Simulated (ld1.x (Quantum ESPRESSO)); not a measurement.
**Np: TM pseudisation with LDA (PZ), fully relativistic reference atom.**

ld1.x (Quantum ESPRESSO) 7.5 input, shortened:

```
&input
   title='Np', zed=93., rel=2, dft='PZ', iswitch=3,
   config='[Rn] 5f4 6d1 7s2 7p0', rel_dist='average'
 /
 &inputp
   pseudotype=2, tm=.true., lloc=-2, rcloc=1.90,
   nlcc=.false.
 /
4
6S  1  0   2.00   0.00  1.35  1.35  0.0
6P  2  1   6.00   0.00  2.10  2.10  0.0
5D  3  2  10.00   0.00  1.30  1.30  0.0
5F  4  3   4.00   0.00  1.80  1.80  0.0
 &test
   configts(1)='5d10 5f4 6s2 6p6 6d1 7s2 7p0'
 /
```

Open shells are filled in proportion to 2j + 1 (rel_dist='average').

Occupied shells without a wave of their own: 6d, 7s. They enter only through the test configuration that unscreens the potential.

Poles of the logarithmic derivatives, all-electron (AE) and pseudo (PS). s: poles at -3.2 (AE) and -3.2 (PS) Ry. p1/2: poles at -1.5 (AE) and -1.5 (PS) Ry. p3/2: poles at -0.2 (AE) and -0.2 (PS) Ry. d3/2: poles at -8.0, 2.8 (AE) and -8.0, 4.1 (PS) Ry. d5/2: poles at -7.4, 3.1 (AE) and -7.4, 4.3 (PS) Ry. f5/2: poles at 0.0 (AE) and 0.0 (PS) Ry. f7/2: poles at 0.1 (AE) and 0.1 (PS) Ry. Test radius 2.31 bohr.

- Largest excitation error: +4505 meV (all-electron minus pseudo) for 5d10 5f3 6s2 6p6 6d0 7s0 7p0, out of 7 test configurations

An occupied level of the Bessel-basis test differs from the generator's by 0.31 Ry, so cutoffs and ghosts were not judged. The potential misses its own reference levels by up to 1.2 eV, so it is not fit for use.

The calculation behind this took 5.2 s of wall time on one thread (processor not recorded).
